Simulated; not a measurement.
Species: the tennessine anion Ts-. Configuration: [Rn] 5f14 6d10 7s2 7p6. Calculated with a radial shooting solver on a logarithmic mesh with Libxc functionals: scalar-relativistic Kohn-Sham, PBE, spin-polarised, spherical densities, point nucleus; hard spherical wall at 3 bohr.

Radial electron density D(r) = 4 pi r^2 rho(r):

r (bohr),D(r) (e/bohr)
0.0004276,46.42
0.0004938,53.01
0.0005657,59.95
0.0006534,68.09
0.0007485,76.55
0.0008645,86.32
0.0009904,96.28
0.001144,107.5
0.001321,119.4
0.001513,130.9
0.001748,143.3
0.002002,154.7
0.002313,166.1
0.002649,175.8
0.00306,184.2
0.003534,190.2
0.004049,193.1
0.004676,192.9
0.005357,189.5
0.006186,182.9
0.007088,174.8
0.008186,165.6
0.009453,158.0
0.01083,154.6
0.01251,157.3
0.01433,167.1
0.01655,184.8
0.01896,206.2
0.0219,228.9
0.02529,245.3
0.02897,249.8
0.03346,241.2
0.03834,223.7
0.04427,204.5
0.05072,196.1
0.05858,204.2
0.06765,226.0
0.07751,245.4
0.08951,248.2
0.1026,228.3
0.1184,195.7
0.1357,174.8
0.1567,176.7
0.181,192.6
0.2073,195.9
0.2395,171.2
0.2743,130.8
0.3168,95.53
0.363,83.41
0.4192,85.53
0.4841,85.22
0.5547,75.11
0.6406,58.94
0.7339,45.51
0.8476,35.56
0.971,28.54
1.121,22.13
1.295,17.11
1.484,14.22
1.714,12.58
1.963,10.82
2.267,7.214
2.598,2.641

D(r) has 5 maxima, at r = 0.00432, 0.0285, 0.0846, 0.198, 0.451 bohr, and minima at 0.0110, 0.0511, 0.144, 0.372 bohr, inside which lie 1.75, 10.37, 30.13, 62.81 electrons.

The run behind this took 0.5 s of wall time on one thread (processor not recorded).
